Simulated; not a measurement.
A set of 12 reactions (group exchange), with CCSD(T)/CBS values in kJ/mol:

```
                                                                                           reaction      ΔE
                                      `[SiH3]BCS[SiH3]` + `OCC(O)O` → `OC(O)C[SiH3]` + `OBCS[SiH3]`  -234.2
                               `OB(S)[SiH2][SiH3]` + `C[O][AlH2]` → `C[O][AlH][SiH2][SiH3]` + `OBS`   -29.5
                      `N#[C][Sn]([F])([Cl])[Cl]` + `COCCCl` → `[F][Sn]([Cl])([Cl])[Cl]` + `COCCC#N`  -126.8
                                                              `NCCC=O` + `CCC` → `CC(C)CN` + `CC=O`   -10.2
`[SiH3][O][Al]([Cl])[Cl]` + `[AlH2][BH]O[SiH3]` → `[AlH2][B]([SiH3])O[SiH3]` + `[OH][Al]([Cl])[Cl]`   121.7
                               `[CH3][AlH][SiH2][SeH]` + `C=O` → `[CH3][AlH][CH]=O` + `[SiH3][SeH]`    26.3
                                        `B[SiH2]C#N` + `C#CB[SiH2]C` → `B[SiH2]B[SiH2]C` + `C#CC#N`   116.6
                                  `[SiH3]/N=[CH]\[GeH3]` + `CNCO` → `OC[NH][GeH3]` + `C/C=N\[SiH3]`   -76.3
                        `F[Si](S)(Cl)Cl` + `[GeH3][c]1ccccc1` → `F[Si](Cl)(Cl)[GeH3]` + `Sc1ccccc1`    74.0
                    `[SiH3][O][Al]([Cl])[Cl]` + `C=CCC=O` → `C=C[CH2][Al]([Cl])[Cl]` + `O=CO[SiH3]`   112.0
                                   `NC[TeH]` + `C[SiH]1[O][AlH]1` → `C[SiH]1[O][Al]1[TeH]` + CH₃NH₂  -160.0
                            `[CH3][Al]([Cl])[Br]` + `C=C(F)SC` → `C[S][Al]([CH3])[Cl]` + `C=C(F)Br`    84.6
```

Calculated with an electronic-structure code (gas phase, PBE0-D4/def2-TZVP geometries, no zero-point term in ΔE). CCSD(T)/CBS adds triple-zeta CCSD(T) − MP2 to the extrapolated MP2 energy (def2 sets, frozen cores). This one scheme is used for every species. Double bonds are as drawn, so ΔE can hold a change between cis and trans. Functionals use def2-TZVPP. B3LYP here is the variant with VWN-RPA as its local correlation; programs differ in this. def2 core potentials past Kr. For Br, Ge, Se, Sn, Te outer-core shells are correlated without core-valence functions, which leaves a few kJ/mol of doubt a bond. Scalar relativity is left out up to krypton. Each species was taken in one conformer, which may not be the lowest.

(1) Give the mean, mean absolute and largest difference (level minus CCSD(T)/CBS, kJ/mol) for: B3LYP-D4, ωB97X-V, ωB97M-V, B2PLYP, PBE, r2SCAN, HF/def2-TZVPP, MP2/def2-TZVPP, CCSD/def2-TZVPP, CCSD(T)/def2-TZVPP, MP2/def2-QZVPP, SCS-MP2/def2-QZVPP, MP2/CBS(def2), CCSD/CBS(def2). (Best estimate.)

The largest T1 diagnostic in the set is 0.016, for `O=CO[SiH3]` (customary mark 0.02).

CCSD(T)/CBS is a level of theory with its own doubt, and the functionals carry their triple-zeta basis error, so these figures describe this set and don't rank the functionals.

## Answers

(1) The calculation gave: 
```csv
level,mean,mean absolute,largest
B3LYP-D4,-1.8,4.4,-10.5
ωB97X-V,-0.7,3.4,-10.8
ωB97M-V,-1.5,3.7,-13.2
B2PLYP,-0.1,2.9,10.2
PBE,-7.8,12.9,-29.2
r2SCAN,-5.9,6.7,-20.5
HF/def2-TZVPP,9.2,14.2,49.9
MP2/def2-TZVPP,-0.9,4.2,-11.7
CCSD/def2-TZVPP,2.1,2.6,8.4
CCSD(T)/def2-TZVPP,0.3,1.6,5.5
MP2/def2-QZVPP,-1.0,4.3,-12.3
SCS-MP2/def2-QZVPP,2.2,4.9,17.0
MP2/CBS(def2),-1.2,4.6,-12.1
CCSD/CBS(def2),1.8,2.7,8.6
```

Wall times of runs on species here (4 to 16 atoms): PBE0-D4/def2-TZVPP single point (47 runs), 0.35 to 8.5 s each on 2 to 4 threads, plus one NVIDIA H100 GPU for 2 of the runs; wB97X-V/def2-TZVPP single point (47 runs), 0.95 to 15 s each on 2 to 4 threads, plus one NVIDIA H100 GPU for 2 of the runs; wB97M-V/def2-TZVPP single point (47 runs), 1.2 to 24 s each on 2 to 4 threads, plus one NVIDIA H100 GPU for 2 of the runs; CCSD(T)/def2-QZVPP single point (3 runs), 7 to 27 s each on 2 threads, plus one NVIDIA H100 GPU for 2 of the runs; PBE0-D4/def2-TZVP relaxation (47 runs), 4.1 s to 3.4 min each on 2 to 4 threads, plus one NVIDIA H100 GPU for 3 of the runs; PBE0-D4/def2-TZVP vibrational analysis (34 runs), 4 s to 5.4 min each on 2 to 4 threads, plus one NVIDIA H100 GPU for 3 of the runs. They ran on various AMD EPYC, Arm Neoverse and Intel Xeon processors (where recorded). Some hosts and some GPUs were shared, and the program was a development build.
